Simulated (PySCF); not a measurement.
# How methods differ on the ionisation energy of Rn²⁺

Rn²⁺ [Xe] 4f14 5d10 6s2 6p4 (3P) → Rn³⁺ [Xe] 4f14 5d10 6s2 6p3 (4S), as a difference of total energies. Computed with PySCF 2.14 in aug-cc-pVQZ-PP with ECP60MDF (7s7p5d3f2g, 92 functions), with scalar relativity through the core potential. Correlated levels: valence: 5s2 5p6 5d10 frozen. The calculations carry no spin-orbit coupling.

Question: Order these methods by the ionisation energy they give, lowest first.
A. M06-L
B. MN15
C. PBEsol
D. r2SCAN

Answer: A (28.498 eV), D (28.603 eV), C (28.680 eV), B (28.712 eV).

Spin-orbit coupling is strong in these open shells (close to jj coupling). The scalar numbers leave it out and a first-order estimate fails, so it can dominate the gap to the real levels.

Errors of the correlated levels include the incompleteness of this basis and the frozen core.

For comparison: 29.4 ± 1 eV (semi-empirical (NIST evaluation); NIST Atomic Spectra Database, ionization energies).
